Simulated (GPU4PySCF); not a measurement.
Mo(Cp)2(Cl)2 (C10H10Cl2Mo), SMILES [Cl][Mo+2][Cl].c1cc[cH-]c1.c1cc[cH-]c1 (of its parts, which are bonded in the computed structure), neutral, multiplicity 1.

The structure is a stationary point at B3LYP-D3(BJ)/def2-TZVP. The spin state was assumed, not searched. The isomer is the one that the SMILES or the coordinates give; other isomers of the formula were not compared. The def2 effective core potentials stand for the cores of Mo; spin–orbit coupling is left out.

Method: TDDFT-B3LYP/def2-SVPD (GPU4PySCF).

Vertical excitations. 

Computed UV-visible absorptions:
```json
[
 {"state": "S1", "energy (eV)": "1.99", "λ (nm)": "624", "f": "0.000", "main pairs": "HOMO→LUMO 97 %"},
 {"state": "S2", "energy (eV)": "2.15", "λ (nm)": "577", "f": "0.000", "main pairs": "HOMO→LUMO+1 98 %"},
 {"state": "S3", "energy (eV)": "2.32", "λ (nm)": "533", "f": "0.002", "main pairs": "HOMO→LUMO+2 99 %"},
 {"state": "S4", "energy (eV)": "2.80", "λ (nm)": "443", "f": "0.000", "main pairs": "HOMO→LUMO+3 98 %"},
 {"state": "S5", "energy (eV)": "3.78", "λ (nm)": "328", "f": "0.000", "main pairs": "HOMO−1→LUMO 98 %"},
 {"state": "S6", "energy (eV)": "3.82", "λ (nm)": "325", "f": "0.000", "main pairs": "HOMO−2→LUMO 87 %"},
 {"state": "S7", "energy (eV)": "3.82", "λ (nm)": "324", "f": "0.002", "main pairs": "HOMO−1→LUMO+1 99 %"},
 {"state": "S8", "energy (eV)": "3.88", "λ (nm)": "319", "f": "0.017", "main pairs": "HOMO−2→LUMO+1 83 %, HOMO−3→LUMO 14 %"},
 {"state": "S9", "energy (eV)": "4.00", "λ (nm)": "310", "f": "0.002", "main pairs": "HOMO−3→LUMO 85 %, HOMO−2→LUMO+1 14 %"},
 {"state": "S10", "energy (eV)": "4.03", "λ (nm)": "308", "f": "0.000", "main pairs": "HOMO−1→LUMO+2 87 %"},
 {"state": "S11", "energy (eV)": "4.06", "λ (nm)": "306", "f": "0.000", "main pairs": "HOMO−3→LUMO+1 77 %, HOMO−1→LUMO+2 12 %"},
 {"state": "S12", "energy (eV)": "4.17", "λ (nm)": "297", "f": "0.012", "main pairs": "HOMO−2→LUMO+2 92 %"},
 {"state": "T1", "energy (eV)": "1.62", "λ (nm)": "764", "f": "0", "main pairs": "HOMO→LUMO+1 95 %"},
 {"state": "T2", "energy (eV)": "1.65", "λ (nm)": "750", "f": "0", "main pairs": "HOMO→LUMO 94 %"},
 {"state": "T3", "energy (eV)": "1.83", "λ (nm)": "678", "f": "0", "main pairs": "HOMO→LUMO+2 97 %"},
 {"state": "T4", "energy (eV)": "2.34", "λ (nm)": "531", "f": "0", "main pairs": "HOMO→LUMO+3 96 %"}
]
```
Triplets are in the Tamm–Dancoff approximation, which puts them higher than full response would, so one can lie above its singlet here.
